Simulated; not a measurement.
Species: Fm2+. Configuration: [Rn] 5f12. Calculated with a radial shooting solver on a logarithmic mesh with Libxc functionals: Dirac Kohn-Sham, PBEsol, spin-unpolarised, spherical densities, finite nucleus; open shells fill j = l - 1/2 first; Fermi nuclear charge, rms radius 5.89 fm (estimated from 0.836 A^(1/3) + 0.57 fm).

X-ray form factor f0, the Fourier transform of the density (f0(0) = 98):

sin(theta)/lambda (1/angstrom),f0 (electrons)
0.05,97.045
0.1,94.359
0.15,90.396
0.2,85.711
0.25,80.798
0.3,76.002
0.4,67.429
0.5,60.404
0.6,54.659
0.8,45.802
1,39.255
1.25,33.011
1.5,27.987
2,20.399

Run time: the calculation behind this took 0.22 s of wall time on one thread (processor not recorded).
